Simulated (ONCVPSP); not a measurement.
**rhenium ONCV: all-electron and pseudo phase curves**

rhenium, optimised norm-conserving Vanderbilt (ONCV), made with ONCVPSP 4.0.1 (PBE, scalar-relativistic). Core [Kr] 4d10 4f14, reference 5s2 5p6 5d5 6s2. Waves: 5s+6s: rc 1.60 bohr, ncon 4, nbas 8, qcut 8.1 1/bohr, 2 projectors; 5p: rc 1.15 bohr, ncon 4, nbas 8, qcut 7.3 1/bohr, 1 projector; 5d: rc 1.70 bohr, ncon 4, nbas 7, qcut 6.3 1/bohr, 1 projector. Local part: polynomial inside 1.10 bohr (lpopt 5, dvloc0 6 Ha). Core correction: none.

The phase is arctan(r·R′/R) of the radial function R(r), unwrapped; energies in Ha, scanned from -5 to 5 Ha. A pole is an energy at which the radial function vanishes at the test radius. The pseudo phase is shifted by a multiple of π to meet the all-electron one at the reference energy, and phase errors are pseudo minus all-electron; the curves can meet again beyond the range given. Levels narrower than the energy grid can be missing from the lists of poles.

**Question.** For each channel, where are the poles, and over which energies does the pseudopotential scatter like the atom?

**Answer.**

```
channel  radius (bohr)  reference energy (Ha)  poles, all-electron  poles, pseudo  unbroken range about the reference energy with phases within 0.05 rad  phase error 1 Ha above the reference energy (rad)
      s           1.62                  -0.22                -2.56          -2.56                                                        the whole range                                             -0.000
      p           1.17                  -1.73                 3.85           3.04                                                              below 3.8                                             -0.002
      d           1.73                  -0.20                 1.46           1.42                                                              below 3.0                                             -0.003
```

Phases in the d channel:

```tsv
E (Ha)	all-electron	pseudo
-4.96	1.328	1.327
-4.72	1.319	1.318
-4.48	1.309	1.308
-4.24	1.298	1.297
-4.00	1.285	1.284
-3.76	1.271	1.270
-3.52	1.255	1.253
-3.28	1.235	1.234
-3.04	1.213	1.211
-2.80	1.185	1.183
-2.56	1.151	1.149
-2.32	1.109	1.107
-2.08	1.053	1.051
-1.84	0.978	0.975
-1.60	0.871	0.867
-1.36	0.710	0.705
-1.12	0.457	0.452
-0.88	0.075	0.071
-0.64	-0.387	-0.389
-0.40	-0.775	-0.776
-0.16	-1.035	-1.035
0.08	-1.202	-1.202
0.32	-1.314	-1.315
0.56	-1.394	-1.395
0.80	-1.455	-1.457
1.04	-1.503	-1.507
1.28	-1.544	-1.549
1.52	-1.580	-1.587
1.76	-1.613	-1.622
2.00	-1.643	-1.655
2.24	-1.674	-1.690
2.48	-1.706	-1.728
2.72	-1.739	-1.770
2.96	-1.777	-1.820
3.20	-1.821	-1.883
3.44	-1.874	-1.970
3.68	-1.942	-2.098
3.92	-2.034	-2.304
4.16	-2.168	-2.659
4.40	-2.372	-3.197
4.64	-2.694	-3.712
4.88	-3.143	-4.037
```

The ONCVPSP run behind this needed 3.5 s on one thread (processor not recorded).
